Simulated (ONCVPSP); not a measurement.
## Pseudopotential generation for Sc: ONCV, PBE, fully relativistic.

* Element: scandium (Sc)
* Generator: ONCVPSP 4.0.1
* Type: optimised norm-conserving Vanderbilt (ONCV)
* Functional: PBE
* Relativity: fully relativistic
* Frozen core: [Ne] 3s2
* Valence charge: 9
* Reference configuration: 3p6 3d1 4s1.5 (charge +0.5)
* Partial waves: 4s: rc 2.35 bohr, ncon 4, nbas 9, qcut 2.5 1/bohr, 2 projectors, debl 2.6 Ha; 3p: rc 1.35 bohr, ncon 4, nbas 7, qcut 8.5 1/bohr, 2 projectors, debl 1.9 Ha; 3d: rc 2.75 bohr, ncon 4, nbas 9, qcut 6.5 1/bohr, 2 projectors, debl 0.6 Ha
* Local potential: polynomial inside 1.25 bohr (lpopt 5, dvloc0 3 Ha)
* Core correction: none

Open shells are filled in proportion to 2j + 1.

All-electron outer shells of the reference configuration (PBE, scalar-relativistic, ld1.x):

```tsv
shell	level (eV)	outermost node (bohr)	outermost maximum (bohr)
3s	-58.35	0.42	0.92
3p	-36.94	0.39	0.97
4s	-6.87	1.32	3.02
3d	-6.44	–	1.10
```

(1) Does the generator finish with these settings?

Results:

(1) No. ONCVPSP 4.0.1 stopped with "optimize: ERROR ps0norm > uunorm, code will stop": the continuity conditions at rc already need more norm inside rc than the all-electron wave has, so norm conservation cannot be met. It happened in the s channel.

Cost: the ONCVPSP run behind this lasted 0.32 s of wall time on one thread (processor not recorded).
